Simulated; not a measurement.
Reactions of CH₅PSe, SMILES `C[Se]P`.

Program: an electronic-structure code. Geometries: PBE0-D4/def2-TZVP. ΔE: electronic, gas phase. CCSD(T)/CBS is the MP2 limit (def2-TZVPP, def2-QZVPP) plus CCSD(T) − MP2 in def2-TZVPP, frozen cores. This one scheme is used for every species. Functionals use def2-TZVPP. Triplets are unrestricted, without spin–orbit coupling. Elements past krypton have def2 core potentials. For Se, Sn, Te outer-core shells are correlated without core-valence functions, which leaves a few kJ/mol of doubt a bond. Scalar relativity is left out up to krypton. Each species was taken in one conformer, which may not be the lowest.

| reaction | B2PLYP (kJ/mol) | MP2/CBS(def2) (kJ/mol) | LDA (SPW92) (kJ/mol) | CCSD(T)/CBS(def2) (kJ/mol) |
| --- | --- | --- | --- | --- |
| `C[Se]P` → `[CH2]` (triplet) + `P[SeH]` | 425 | 451 | 501 | 435 |
| `C[Se]P` + H₂Se → `P[SeH]` + `C[SeH]` | 4 | 7 | 6 | 6 |
| `C[Se]P` + BH₃ → `B[Se]C` + PH₃ | -87 | -83 | -108 | -87 |
| `C[Se]P` + `[NH2][ZnH]` → `P[NH][ZnH]` + `C[SeH]` | 34 | 41 | 39 | 37 |
| `C[Se]P` + `N=CF` → `F/C=N/P` + `C[SeH]` | 47 | 54 | 49 | 52 |
| `C[Se]P` + H₂Te → `P[TeH]` + `C[SeH]` | -11 | -13 | -8 | -12 |
| `C[Se]P` + `OB(F)F` → `FB(F)OP` + `C[SeH]` | 46 | 59 | 55 | 52 |
| `C[Se]P` + `[Cl][SnH3]` → `C[Se][SnH2][Cl]` + PH₃ | -61 | -71 | -55 | -68 |
| `C[Se]P` + `N[SiH](O)O` → `CO[SiH](N)O` + `P[SeH]` | 53 | 66 | 50 | 57 |
| `C[Se]P` + H₂ → `P[SeH]` + CH₄ | -74 | -62 | -71 | -69 |

Largest T1 diagnostic: 0.016, for `[NH2][ZnH]`.

Wall times of runs on species here (2 to 12 atoms): PBE0-D4/def2-TZVPP single point (22 runs), 0.05 to 4.2 s each; PBE0-D4/def2-TZVP vibrational analysis (22 runs), 0.15 s to 3.3 min each. They ran on 2 to 4 threads of various AMD EPYC, Arm Neoverse and Intel Xeon processors (where recorded). Some hosts were shared, and the program was a development build.
